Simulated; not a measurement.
Problem. The mean radii <r> (bohr) of the occupied orbitals of an atom or ion are listed with their occupations. All-electron calculation, non-relativistic Kohn-Sham, LB94 model potential, spin-polarised, spherical densities, point nucleus. Program: a radial shooting solver on a logarithmic mesh with Libxc functionals.

| orbital | occ. | <r> |
|---|---|---|
| 1s down | 1 | 0.01526 |
| 1s up | 1 | 0.01526 |
| 2s down | 1 | 0.06366 |
| 2s up | 1 | 0.06366 |
| 2p down | 3 | 0.05361 |
| 2p up | 3 | 0.05361 |
| 3s up | 1 | 0.1575 |
| 3s down | 1 | 0.1575 |
| 3p up | 3 | 0.1491 |
| 3p down | 3 | 0.1491 |
| 3d up | 5 | 0.1287 |
| 3d down | 5 | 0.1287 |
| 4s up | 1 | 0.3321 |
| 4s down | 1 | 0.3322 |
| 4p up | 3 | 0.3302 |
| 4p down | 3 | 0.3302 |
| 4d up | 5 | 0.3235 |
| 4d down | 5 | 0.3236 |
| 4f up | 7 | 0.3049 |
| 4f down | 7 | 0.3050 |
| 5s up | 1 | 0.6727 |
| 5s down | 1 | 0.6720 |
| 5p up | 3 | 0.6970 |
| 5p down | 3 | 0.6962 |
| 5d up | 5 | 0.7619 |
| 5d down | 5 | 0.7606 |
| 6s up | 1 | 1.527 |
| 6s down | 1 | 1.535 |
| 6p up | 3 | 1.724 |
| 6p down | 3 | 1.739 |
| 5f up | 7 | 1.040 |
| 5f down | 4 | 1.040 |

Name the element and its charge. Open shells, if any, are filled with parallel spins first.

Solution. Z = 99, einsteinium, charge +2: Es2+ in [Rn] 5f11. The 1s radius gives Z: for a bare nucleus <r> = 1.5/Z, 0.01515 bohr for Z = 99, and screening makes it slightly larger (0.01526 here). The occupations add up to 97, and the charge is Z minus that.

The calculation behind this took 0.36 s (wall time) on one thread (processor not recorded).
